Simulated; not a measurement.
Basis-set series for C2H5AlO, SMILES `[CH3][AlH][CH]=O`. Charge 0, multiplicity 1. All single points use the PBE0-D4/def2-TZVP geometry. It is one conformer, not always the lowest.

```
functional       basis  functions  energy (Eh)  HOMO (eV)  LUMO (eV)
   PBE0-D4    def2-SVP         85   -396.35255      -6.26      -2.15
   PBE0-D4  def2-QZVPP        391   -396.63239      -6.44      -2.30
   ωB97M-V    def2-SVP         85   -396.55612      -8.51      -0.22
   ωB97M-V  def2-QZVPP        391   -396.84274      -8.72      -0.49
```

(1) Give the rows for def2-TZVPP. (An estimate is asked.)

## Answers

(1) The program gave:
```csv
functional,basis,functions,energy (Eh),HOMO (eV),LUMO (eV)
PBE0-D4,def2-TZVPP,205,-396.61600,-6.41,-2.27
ωB97M-V,def2-TZVPP,205,-396.82691,-8.68,-0.38
```

Wall-clock times of runs on this molecule (9 atoms): PBE0-D4/def2-SVP single point, 1.2 s; PBE0-D4/def2-TZVP vibrational analysis, 2.2 min. They ran on 2 threads of Arm Neoverse V1. The hosts were shared, and the program was a development build.
